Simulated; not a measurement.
The numbers below are computed, except where a source is named.
Correlation energies from several functionals, in hartree. Species: Tb4+ [Xe] 4f7; Pb2+ [Hg]; Mn2+ [Ar] 3d5; Pd [Kr] 4d10; S4+ [Ne] 3s2. Level of theory: non-relativistic Kohn-Sham, exchange-only LDA, spin-polarised, spherical densities, point nucleus (a radial shooting solver on a logarithmic mesh with Libxc functionals). Every spin shell is full or empty, so the densities are truly spherical. Functionals are evaluated on that one density, not self-consistently.

[
 {"functional": "PW92", "Tb4+": "-6.2264", "Pb2+": "-8.4586", "Mn2+": "-1.9739", "Pd": "-4.3376", "S4+": "-1.0291"},
 {"functional": "VWN5", "Tb4+": "-6.2530", "Pb2+": "-8.4929", "Mn2+": "-1.9839", "Pd": "-4.3566", "S4+": "-1.0341"},
 {"functional": "PZ", "Tb4+": "-6.2191", "Pb2+": "-8.4662", "Mn2+": "-1.9626", "Pd": "-4.3355", "S4+": "-1.0273"},
 {"functional": "Wigner", "Tb4+": "-3.2327", "Pb2+": "-4.3459", "Mn2+": "-1.1250", "Pd": "-2.4549", "S4+": "-0.63337"},
 {"functional": "PBE", "Tb4+": "-3.5434", "Pb2+": "-4.9769", "Mn2+": "-1.0029", "Pd": "-2.4092", "S4+": "-0.44731"},
 {"functional": "PBEsol", "Tb4+": "-3.9898", "Pb2+": "-5.5688", "Mn2+": "-1.1552", "Pd": "-2.7306", "S4+": "-0.53227"},
 {"functional": "LYP", "Tb4+": "-3.2435", "Pb2+": "-4.3959", "Mn2+": "-1.0324", "Pd": "-2.3141", "S4+": "-0.52068"},
 {"functional": "P86", "Tb4+": "-4.0005", "Pb2+": "-5.5905", "Mn2+": "-1.1339", "Pd": "-2.7305", "S4+": "-0.51808"},
 {"functional": "PW91", "Tb4+": "-3.8234", "Pb2+": "-5.3403", "Mn2+": "-1.0959", "Pd": "-2.6025", "S4+": "-0.50050"},
 {"functional": "AM05", "Tb4+": "-5.8377", "Pb2+": "-7.9753", "Mn2+": "-1.8112", "Pd": "-4.0333", "S4+": "-0.92743"},
 {"functional": "OP (B88)", "Tb4+": "-3.1729", "Pb2+": "-4.3129", "Mn2+": "-0.99619", "Pd": "-2.2444", "S4+": "-0.50202"},
 {"functional": "TPSS", "Tb4+": "-3.5445", "Pb2+": "-4.9752", "Mn2+": "-1.0061", "Pd": "-2.4110", "S4+": "-0.45211"},
 {"functional": "revTPSS", "Tb4+": "-3.5775", "Pb2+": "-5.0158", "Mn2+": "-1.0234", "Pd": "-2.4420", "S4+": "-0.46349"},
 {"functional": "r2SCAN", "Tb4+": "-3.5859", "Pb2+": "-5.0261", "Mn2+": "-1.0078", "Pd": "-2.4311", "S4+": "-0.45919"},
 {"functional": "Tao-Mo", "Tb4+": "-3.4492", "Pb2+": "-4.8683", "Mn2+": "-0.94539", "Pd": "-2.3244", "S4+": "-0.40804"}
]

Timing: 5 timed runs behind this took 0.09 to 0.27 s of wall time each (median 0.19 s), on one thread (processor not recorded).
